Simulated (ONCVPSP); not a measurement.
**Logarithmic derivatives: antimony, ONCV**

```json
{
 "Element": "antimony",
 "Generator": "ONCVPSP 4.0.1",
 "Type": "optimised norm-conserving Vanderbilt (ONCV)",
 "Functional": "PBE",
 "Relativity": "scalar-relativistic",
 "Frozen core": "[Ar] 3d10",
 "Valence charge": "23",
 "Reference configuration": "4s2 4p6 4d10 5s2 5p2.75 (charge +0.25)",
 "Partial waves": "4s+5s: rc 1.35 bohr, ncon 4, nbas 8, qcut 11.1 1/bohr, 2 projectors; 4p+5p: rc 1.65 bohr, ncon 4, nbas 7, qcut 7.1 1/bohr, 2 projectors; 4d: rc 0.95 bohr, ncon 4, nbas 7, qcut 10 1/bohr, 2 projectors, debl 1.7 Ha; f scattering state at 0.45 Ha: rc 1.45 bohr, ncon 4, nbas 8, qcut 7.3 1/bohr, 1 projector",
 "Local potential": "polynomial inside 0.75 bohr (lpopt 5, dvloc0 2 Ha)",
 "Core correction": "none"
}
```

The phase is arctan(r·R′/R) of the radial function R(r), unwrapped; energies in Ha, scanned from -7 to 5 Ha. A pole is an energy at which the radial function vanishes at the test radius. The pseudo phase is shifted by a multiple of π to meet the all-electron one at the reference energy, and phase errors are pseudo minus all-electron; the curves can meet again beyond the range given. Levels narrower than the energy grid can be missing from the lists of poles.

Task: For each channel, where are the poles, and over which energies does the pseudopotential scatter like the atom?

Result:

```csv
channel,radius (bohr),reference energy (Ha),"poles, all-electron","poles, pseudo",unbroken range about the reference energy with phases within 0.05 rad,phase error 1 Ha above the reference energy (rad)
s,1.37,-0.54,-5.07,"-5.07, 4.02",below 3.8,-0.001
p,1.67,-0.24,"-3.65, 4.91","-3.65, 4.91",the whole range,+0.000
d,0.97,-1.30,4.69,4.68,the whole range,+0.000
f,1.47,0.45,2.79,3.09,below 2.9,+0.016
```

Note: no bound ghost flagged; GHOST(+) flagged for s at 110.6 eV.

Phases in the d channel:

```csv
E (Ha),all-electron,pseudo
-6.96,0.994,0.993
-6.32,0.917,0.916
-5.68,0.812,0.811
-5.04,0.666,0.665
-4.40,0.457,0.457
-3.76,0.169,0.168
-3.12,-0.185,-0.185
-2.48,-0.532,-0.532
-1.84,-0.809,-0.809
-1.20,-1.007,-1.007
-0.56,-1.147,-1.147
0.08,-1.249,-1.249
0.72,-1.325,-1.325
1.36,-1.385,-1.385
2.00,-1.433,-1.433
2.64,-1.473,-1.473
3.28,-1.507,-1.508
3.92,-1.538,-1.538
4.56,-1.565,-1.566
```

The ONCVPSP run behind this took 5.9 s (wall time) on one thread (processor not recorded).
